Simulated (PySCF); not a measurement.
# Two-component Hartree-Fock for Po⁶³⁺ (polonium, charge +63)

Start: [Ar] 3d3; 3d3/2 filled at m_j = -1/2, +1/2, +3/2. Calculated with PySCF 2.14 in an uncontracted even-tempered set (15 s from 21 bohr⁻², ratio 2.8; 13 p from 27 bohr⁻², ratio 2.8; 8 d from 27 bohr⁻², ratio 2.8; 3 f from 85 bohr⁻², ratio 3): generalised Hartree-Fock with the X2C-1e Hamiltonian and a Gaussian nucleus; one run each with spin-orbit coupling (SO) switched off, then screened by Boettger's factors.

```
spinor shell  electrons  ε, spin-free (eV)  ε, screened SO (eV)  weight of nominal j (screened SO)  rms radius, screened SO (bohr)
       1s1/2          2           -98365.0             -98313.3                              1.000                          0.0175
       2s1/2          2           -21648.1             -21628.3                              1.000                          0.0701
       2p1/2          2           -19177.3             -20989.5                              1.000                          0.0591
       2p3/2          4           -19177.3             -18478.0                              1.000                          0.0674
       3s1/2          2            -8267.8              -8261.4                              1.000                           0.173
       3p1/2          2            -7536.9              -8012.7                              1.000                           0.164
       3p3/2          4            -7536.9              -7348.3                              1.000                           0.179
       3d3/2          3            -6961.1              -7028.0                              0.999                           0.152
```

```
   quantity     spin-free   screened SO
E (hartree)  -18014.20862  -18065.64421
        M_J           3/2           3/2
       ⟨J²⟩         6.750         3.755
       ⟨L²⟩        12.000         7.536
       ⟨S²⟩         3.750         2.095
```

Each row is a mean over spinors that exchange with the open shell spreads.

Breit and QED terms are absent; they matter most for the inner s and p1/2 levels.

Densities and radii are taken from the X2C orbitals without a picture-change correction, which distorts them close to the nucleus.

Without spin-orbit coupling the j labels of p, d and f shells carry no meaning; the spin-free column gives the mean over the occupied spinors of each nl shell, and its ⟨J²⟩ belongs to a mixture of degenerate components.

Run times: of two timed runs behind this, the shorter took 6.4 s of wall time and the longer 18 s, on one thread of Arm Neoverse N1. The hosts were shared, so the times are rough. Work shared with other runs, such as the integrals, isn't counted.
